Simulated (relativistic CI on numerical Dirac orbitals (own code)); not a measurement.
# Energy levels of Db²³⁺

Calculated at this level of theory: Dirac-Coulomb-Breit CI, orbitals from a KLI potential per configuration, model QED, unscaled Slater integrals (own radial code, finite nucleus).

CI space (outside the closed core [Xe] 4f14): 5d¹⁰5f²6s², 5d¹⁰5f³6s, 5d¹⁰5f²6s6p, 5d¹⁰5f6s²6p, 5d¹⁰5f²6s6d, 5d¹⁰5f6s6p², 5d¹⁰5f6s²5g, 5d⁹5f³6s², 5d¹⁰5f³6d, 5d¹⁰5f6s²6d, 5d¹⁰5f²6s6f, 5d¹⁰6s²6p6d, 5d¹⁰5f³5g, 5d¹⁰6s²5g6p, 5d¹⁰5f²6p6d, 5d¹⁰5f²5g6p, 5d¹⁰5f6s²7s, 5d¹⁰5f6s²6f, 5d¹⁰5f6s6p6f, 5d¹⁰5f6s6d², 5d⁹5f²6s²6p, 5d¹⁰6s²6p², 5d¹⁰6s6p³, 5d¹⁰6s6p²6d, 5d¹⁰6s²6d², 5d¹⁰6s6p6d², 5d¹⁰6s6d³, 5d¹⁰6s²5g², 5d¹⁰6s5g²6p, 5d¹⁰6s5g²6d, 5d¹⁰5f6s6p6d, 5d¹⁰5f6p²6d, 5d¹⁰5f6p6d², 5d¹⁰6s5g6p6d, 5d¹⁰5f6s5g6p, 5d¹⁰5f5g6p², 5d¹⁰6s5g6p², 5d¹⁰5f5g6p6d, 5d¹⁰6s²6f², 5d¹⁰6s6p6f², 5d¹⁰6s6d6f², 5d¹⁰6s²6p6f, 5d¹⁰6s6p²6f, 5d¹⁰6s6p6d6f, 5d¹⁰6s²5g6d, 5d¹⁰6s5g6d². Double excitations out of closed p, d and f shells are left out; levels of such configurations are missing from the list, as are those of other unlisted configurations, and high levels can miss mixing partners. Some configurations lack a partner that the ground configuration has and come out too high, among them 5d¹⁰5f²6s6f, 5d⁹5f²6s²6p.

The lowest level is 5d¹⁰5f²6s² ³H4, with 82 % of that term; Hund's rules for 5d¹⁰5f²6s² give ³H with J = 4, in agreement.

| No. | Configuration | Term | J | E (eV) | % | Next component (%) | Lifetime (s) | jj configuration (%) |
| --- | --- | --- | --- | --- | --- | --- | --- | --- |
| 1 | 5d¹⁰5f²6s² | ³H | 4 | 0.0000 | 82 | 16 ¹G |  | 5f5/2^2 (99) |
| 2 | 5d¹⁰5f²6s² | ³F | 2 | 1.6607 | 75 | 22 ¹D | 4.09e+02 | 5f5/2^2 (94) |
| 3 | 5d¹⁰5f²6s² | ³H | 5 | 4.6762 | 100 |  | 8.60e-04 | 5f5/2 5f7/2 (100) |
| 4 | 5d¹⁰5f²6s² | ¹G | 4 | 5.5905 | 45 | 40 ³F | 2.44e-03 | 5f5/2 5f7/2 (99) |
| 5 | 5d¹⁰5f²6s² | ³F | 3 | 5.6650 | 100 |  | 1.45e-03 | 5f5/2 5f7/2 (100) |
| 6 | 5d¹⁰5f³6s | ⁵I° | 4 | 6.1867 | 75 | 22 ³H° | 1.23e-04 | 5f5/2^3 6s (89) |
| 7 | 5d¹⁰5f²6s² | ³P | 0 | 6.3298 | 81 | 19 ¹S | 6.34e-01 | 5f5/2^2 (93) |
| 8 | 5d¹⁰5f³6s | ⁵I° | 5 | 7.4024 | 50 | 19 ³I° | 8.35e-05 | 5f5/2^3 6s (83) |
| 9 | 5d¹⁰5f²6s² | ³H | 6 | 7.6529 | 65 | 34 ¹I | 4.91e-03 | 5f5/2 5f7/2 (72) |
| 10 | 5d¹⁰5f²6s² | ³P | 2 | 8.2005 | 46 | 34 ¹D | 1.21e-03 | 5f5/2 5f7/2 (92) |
| 11 | 5d¹⁰5f²6s² | ³P | 1 | 9.4052 | 100 |  | 2.76e-03 | 5f5/2 5f7/2 (100) |
| 12 | 5d¹⁰5f³6s | ⁵F° | 1 | 9.5051 | 54 | 35 ³D° | 4.38e-06 | 5f5/2^3 6s (86) |
| 13 | 5d¹⁰5f³6s | ⁵F° | 2 | 10.0258 | 33 | 26 ³D° | 5.73e-06 | 5f5/2^3 6s (85) |
| 14 | 5d¹⁰5f³6s | ⁵I° | 6 | 10.6921 | 80 | 10 ³I° | 1.59e-04 | 5f5/2^2 5f7/2 6s (90) |
| 15 | 5d¹⁰5f²6s² | ³F | 4 | 10.7103 | 58 | 39 ¹G | 5.81e-04 | 5f7/2^2 (100) |
| 16 | 5d¹⁰5f³6s | ⁵G° | 2 | 11.2558 | 64 | 24 ³F° | 1.27e-03 | 5f5/2^3 6s (82) |
| 17 | 5d¹⁰5f²6s² | ¹I | 6 | 11.2956 | 65 | 34 ³H | 7.36e-04 | 5f7/2^2 (72) |
| 18 | 5d¹⁰5f³6s | ⁵I° | 5 | 11.3750 | 43 | 25 ³I° | 4.22e-05 | 5f5/2^2 5f7/2 6s (80) |
| 19 | 5d¹⁰5f³6s | ⁵G° | 3 | 11.8995 | 32 | 23 ⁵F° | 1.26e-05 | 5f5/2^3 6s (72) |
| 20 | 5d¹⁰5f³6s | ³G° | 4 | 12.6719 | 32 | 22 ³H° | 1.92e-05 | 5f5/2^2 5f7/2 6s (89) |
| 21 | 5d¹⁰5f³6s | ⁵I° | 7 | 12.9141 | 69 | 20 ³K° | 4.35e-04 | 5f5/2^2 5f7/2 6s (63) |
| 22 | 5d¹⁰5f³6s | ⁵S° | 2 | 12.9355 | 37 | 34 ⁵F° | 1.62e-05 | 5f5/2^2 5f7/2 6s (92) |
| 23 | 5d¹⁰5f³6s | ⁵F° | 3 | 13.1039 | 46 | 30 ⁵G° | 1.26e-05 | 5f5/2^2 5f7/2 6s (93) |
| 24 | 5d¹⁰5f³6s | ³I° | 5 | 13.1585 | 41 | 27 ³G° | 1.41e-05 | 5f5/2^2 5f7/2 6s (99) |
| 25 | 5d¹⁰5f²6s² | ³P | 2 | 13.5190 | 51 | 43 ¹D | 5.31e-04 | 5f7/2^2 (96) |
| 26 | 5d¹⁰5f³6s | ⁵F° | 4 | 14.2057 | 45 | 20 ¹G° | 1.03e-05 | 5f5/2^2 5f7/2 6s (80) |
| 27 | 5d¹⁰5f³6s | ³K° | 6 | 14.2687 | 51 | 38 ³I° | 2.97e-05 | 5f5/2^2 5f7/2 6s (93) |
| 28 | 5d¹⁰5f³6s | ⁵F° | 1 | 14.4186 | 27 | 23 ³P° | 2.92e-06 | 5f5/2^2 5f7/2 6s (87) |
| 29 | 5d¹⁰5f³6s | ⁵I° | 8 | 14.5701 | 47 | 39 ³K° | 1.60e-02 | 5f5/2^2 5f7/2 6s (61) |
| 30 | 5d¹⁰5f³6s | ³F° | 2 | 14.5712 | 32 | 19 ⁵S° | 2.77e-06 | 5f5/2^2 5f7/2 6s (82) |
| 31 | 5d¹⁰5f³6s | ⁵G° | 4 | 14.7877 | 62 | 12 ³G° | 1.84e-05 | 5f5/2^2 5f7/2 6s (87) |
| 32 | 5d¹⁰5f³6s | ³G° | 3 | 14.8864 | 58 | 19 ³F° | 6.10e-06 | 5f5/2^2 5f7/2 6s (87) |
| 33 | 5d¹⁰5f³6s | ⁵G° | 3 | 15.5901 | 24 | 24 ³D° | 7.07e-06 | 5f5/2^2 5f7/2 6s (79) |
| 34 | 5d¹⁰5f³6s | ⁵D° | 0 | 15.6202 | 64 | 36 ³P° | 6.25e-04 | 5f5/2^2 5f7/2 6s (99) |
| 35 | 5d¹⁰5f³6s | ³L° | 7 | 16.0146 | 41 | 22 ³K° | 2.73e-04 | 5f5/2^2 5f7/2 6s (87) |
| 36 | 5d¹⁰5f³6s | ⁵G° | 5 | 16.0366 | 31 | 28 ⁵F° | 3.36e-06 | 5f5/2^2 5f7/2 6s (59) |
| 37 | 5d¹⁰5f³6s | ³H° | 6 | 16.0948 | 39 | 32 ⁵G° | 2.61e-06 | 5f5/2^2 5f7/2 6s (73) |
| 38 | 5d¹⁰5f³6s | ⁵D° | 2 | 16.1010 | 48 | 26 ³F° | 5.60e-06 | 5f5/2^2 5f7/2 6s (97) |
| 39 | 5d¹⁰5f³6s | ⁵D° | 1 | 16.2491 | 47 | 19 ¹P° | 5.72e-06 | 5f5/2^2 5f7/2 6s (97) |
| 40 | 5d¹⁰5f³6s | ³G° | 3 | 16.8709 | 49 | 24 ⁵D° | 3.54e-06 | 5f5/2^2 5f7/2 6s (96) |
| 41 | 5d¹⁰5f³6s | ¹K° | 7 | 16.8950 | 34 | 30 ³K° | 1.51e-05 | 5f5/2 5f7/2^2 6s (55) |
| 42 | 5d¹⁰5f³6s | ³I° | 5 | 17.2070 | 45 | 24 ¹H° | 3.49e-06 | 5f5/2^2 5f7/2 6s (77) |
| 43 | 5d¹⁰5f³6s | ³D° | 1 | 17.3842 | 56 | 27 ³P° | 9.83e-07 | 5f5/2^2 5f7/2 6s (82) |
| 44 | 5d¹⁰5f³6s | ³D° | 2 | 17.4459 | 33 | 24 ¹D° | 4.66e-06 | 5f5/2^2 5f7/2 6s (59) |
| 45 | 5d¹⁰5f³6s | ³I° | 6 | 17.4535 | 46 | 31 ³K° | 1.44e-04 | 5f5/2 5f7/2^2 6s (82) |
| 46 | 5d¹⁰5f³6s | ³H° | 5 | 17.8941 | 38 | 34 ⁵G° | 1.13e-05 | 5f5/2 5f7/2^2 6s (86) |
| 47 | 5d¹⁰5f³6s | ³H° | 4 | 17.9808 | 38 | 26 ³G° | 1.96e-06 | 5f5/2^2 5f7/2 6s (70) |
| 48 | 5d¹⁰5f³6s | ⁵F° | 4 | 18.1667 | 30 | 27 ¹G° | 7.36e-06 | 5f5/2 5f7/2^2 6s (86) |
| 49 | 5d¹⁰5f³6s | ³L° | 8 | 18.2349 | 39 | 39 ⁵I° | 1.09e-03 | 5f5/2 5f7/2^2 6s (40) |
| 50 | 5d¹⁰5f²6s² | ¹S | 0 | 18.7695 | 80 | 19 ³P | 1.39e-04 | 5f7/2^2 (93) |
| 51 | 5d¹⁰5f³6s | ³H° | 6 | 18.7941 | 61 | 26 ³I° | 8.72e-06 | 5f5/2 5f7/2^2 6s (80) |
| 52 | 5d¹⁰5f³6s | ³D° | 3 | 18.9595 | 34 | 28 ³G° | 2.56e-06 | 5f5/2 5f7/2^2 6s (91) |
| 53 | 5d¹⁰5f³6s | ³D° | 2 | 19.0472 | 30 | 19 ³P° | 2.14e-06 | 5f5/2 5f7/2^2 6s (66) |
| 54 | 5d¹⁰5f³6s | ³G° | 4 | 19.3372 | 35 | 26 ³H° | 4.60e-06 | 5f5/2 5f7/2^2 6s (72) |
| 55 | 5d¹⁰5f³6s | ¹H° | 5 | 19.5688 | 42 | 28 ³H° | 6.03e-06 | 5f5/2 5f7/2^2 6s (86) |
| 56 | 5d¹⁰5f³6s | ³I° | 7 | 19.6257 | 50 | 43 ³L° | 5.66e-04 | 5f5/2 5f7/2^2 6s (85) |
| 57 | 5d¹⁰5f³6s | ³S° | 1 | 19.7201 | 39 | 33 ³D° | 2.47e-06 | 5f5/2 5f7/2^2 6s (94) |
| 58 | 5d¹⁰5f³6s | ⁵D° | 4 | 19.8538 | 69 | 11 ³G° | 1.60e-05 | 5f5/2 5f7/2^2 6s (64) |
| 59 | 5d¹⁰5f³6s | ³P° | 0 | 20.1051 | 63 | 36 ⁵D° | 9.83e-06 | 5f5/2 5f7/2^2 6s (99) |
| 60 | 5d¹⁰5f³6s | ³F° | 3 | 20.1259 | 45 | 36 ³D° | 3.78e-06 | 5f5/2 5f7/2^2 6s (96) |
| 61 | 5d¹⁰5f³6s | ⁵G° | 6 | 20.1459 | 42 | 32 ³I° | 1.69e-06 | 5f5/2 5f7/2^2 6s (85) |
| 62 | 5d¹⁰5f³6s | ³H° | 5 | 20.5185 | 31 | 27 ¹H° | 1.92e-06 | 5f5/2 5f7/2^2 6s (59) |
| 63 | 5d¹⁰5f³6s | ¹D° | 2 | 20.7990 | 37 | 34 ³D° | 2.01e-06 | 5f5/2 5f7/2^2 6s (88) |
| 64 | 5d¹⁰5f³6s | ³D° | 1 | 21.0638 | 32 | 23 ⁵D° | 1.26e-06 | 5f5/2 5f7/2^2 6s (93) |
| 65 | 5d¹⁰5f³6s | ³I° | 7 | 21.0824 | 86 | 7 ³K° | 1.39e-06 | 5f5/2 5f7/2^2 6s (98) |
| 66 | 5d¹⁰5f³6s | ³H° | 4 | 21.2436 | 39 | 32 ³G° | 2.26e-06 | 5f5/2 5f7/2^2 6s (90) |
| 67 | 5d¹⁰5f³6s | ³L° | 9 | 21.5062 | 100 |  | 1.87e-03 | 5f5/2 5f7/2^2 6s (100) |
| 68 | 5d¹⁰5f³6s | ³D° | 2 | 21.5516 | 37 | 32 ⁵D° | 1.12e-06 | 5f5/2 5f7/2^2 6s (93) |
| 69 | 5d¹⁰5f³6s | ³G° | 5 | 21.9223 | 44 | 25 ³I° | 2.80e-06 | 5f5/2 5f7/2^2 6s (93) |
| 70 | 5d¹⁰5f³6s | ¹I° | 6 | 22.1186 | 59 | 26 ³I° | 2.92e-06 | 5f5/2 5f7/2^2 6s (89) |

Energies count from the lowest computed level; ° marks odd parity; lifetimes are radiative, by E1, M1, E2, M2, E3 decay to levels of this space only. Filled j subshells are mostly left out of the jj labels.

The mean weight of the leading LS term, summed over parents, in these 70 levels is 52 %, and that of the leading jj configuration (from the same eigenvectors) 85 %, so jj coupling describes them better and the LS labels are nominal.

At this charge transitions that keep the count of f electrons are usually good to a few per cent. Terms inside the open d or f shell come out 10 to 20 % too wide with unscaled integrals. Levels that differ in their count of f electrons can be misplaced by several ten thousand cm⁻¹, since the correlation energy of f electrons is missing or only estimated; rates across such gaps can be off by orders of magnitude.

LS names give the leading component of a level, which can be under half, so a name can repeat, a term be missing and a line seem to break the LS rules.

The run behind this took 16 s (wall time) on one thread of Arm Neoverse V1. The host was shared, so the time is rough.
